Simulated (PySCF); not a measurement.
All of these have the formula C4H8O2S. Method: PySCF 2.14.0, density-fitted response routines, TDDFT PBE0/def2-SVPD, vertical, gas phase, core orbitals frozen in the response. Geometries: GFN2-xTB; one conformer of each isolated species. Triplets are in the Tamm–Dancoff approximation.

A. `C(C=C)S(C)(=O)=O`
B. `C[C@@H]1CCS1(=O)=O`
C. `O=S1(=O)CCCC1`

Lowest singlet levels (six at most, fewer where fewer were computed) with oscillator strengths:

1. 169 nm (f 0.012); 161 nm (f 0.001); 160 nm (f 0.014); 157 nm (f 0.001); 151 nm (f 0.002); 150 nm (f 0.001); T1 7.09 eV
2. 194 nm (f 0.176); 179 nm (f 0.023); 173 nm (f 0.001); 165 nm (f 0.068); 164 nm (f 0.059); 161 nm (f 0.050); T1 4.28 eV
3. 167 nm (f 0.012); 161 nm (f 0.020); 156 nm (f 0.034); 155 nm (f 0.007); 153 nm (f 0.025); 151 nm (f 0.010); T1 7.13 eV

Question: Match each spectrum to its molecule.

Answer: 1 = C, 2 = A, 3 = B.
- A: S1 at 6.39 eV, HOMO→LUMO (86%); Löwdin shares by element: HOMO carbon 40% or more, oxygen 27% (atoms not listed hold the other 33%); LUMO carbon 70% or more, hydrogen 6% or more (atoms not listed hold the other 24%); HOMO -7.92 and LUMO -0.72 eV.
- B: S1 at 7.41 eV, HOMO→LUMO (90%); Löwdin shares by element: HOMO oxygen 43%, carbon 31% or more (atoms not listed hold the other 26%); LUMO hydrogen 23% or more, sulfur 16%, carbon 12% or more (atoms not listed hold the other 49%); HOMO -8.26 and LUMO 0.29 eV.
- C: S1 at 7.32 eV, HOMO→LUMO (95%); Löwdin shares by element: HOMO oxygen 48%, carbon 27% or more (atoms not listed hold the other 25%); LUMO carbon 24% or more, sulfur 13%, hydrogen 8% or more (atoms not listed hold the other 55%); HOMO -8.14 and LUMO 0.25 eV; point group C2.
B and C have S1 within 0.09 eV of each other; their strongest listed levels stand at 7.94 eV (f 0.034) and 7.75 eV (f 0.014).

Run times: 3 timed runs behind this (TDDFT PBE0/def2-SVPD; inputs of 15 atoms) took 39 s to 1.8 min of wall time each, on one thread of Intel Xeon at 2.7 GHz (where recorded). Some hosts were shared with other jobs.
